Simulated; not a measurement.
Basis sets compared for Cu(CO)(SH) (CHCuOS). The state is a singlet with charge 0. Geometry r2SCAN-D4/def2-SVP. The program on 4 threads of Arm Neoverse V2 on a shared host; times are rough, and most runs start from earlier orbitals.

Cartesian coordinates in Å:
```
Cu -0.038 0.046 0.268
C -1.648 0.143 -0.505
O -2.669 0.202 -1.010
S 1.868 -0.063 1.212
H 2.487 -0.328 0.036
```

Binding counts from free atoms (Cu doublet, C triplet, O triplet, S triplet, H doublet) in the same basis, without a counterpoise term.

| level | functions | energy (Eh) | HOMO (eV) | LUMO (eV) | binding per atom (eV) | wall time |
| --- | --- | --- | --- | --- | --- | --- |
| PBE-D4/def2-SVP | 82 | -2151.7105 | -5.21 | -3.17 | 4.19 | 0.7 s |
| PBE0-D4/def2-SVP | 82 | -2151.7312 | -6.15 | -2.36 | 3.91 | 0.86 s |

Task: Estimate the rows for PBE-D4/def2-TZVP, PBE0-D4/def2-TZVP.

Result: 
```json
{"level": "PBE-D4/def2-TZVP", "functions": "150", "energy (Eh)": "-2152.2383", "HOMO (eV)": "-5.54", "LUMO (eV)": "-3.40", "binding per atom (eV)": "4.08", "wall time": "0.9 s"}
{"level": "PBE0-D4/def2-TZVP", "functions": "150", "energy (Eh)": "-2152.2486", "HOMO (eV)": "-6.46", "LUMO (eV)": "-2.52", "binding per atom (eV)": "3.84", "wall time": "1.4 s"}
```
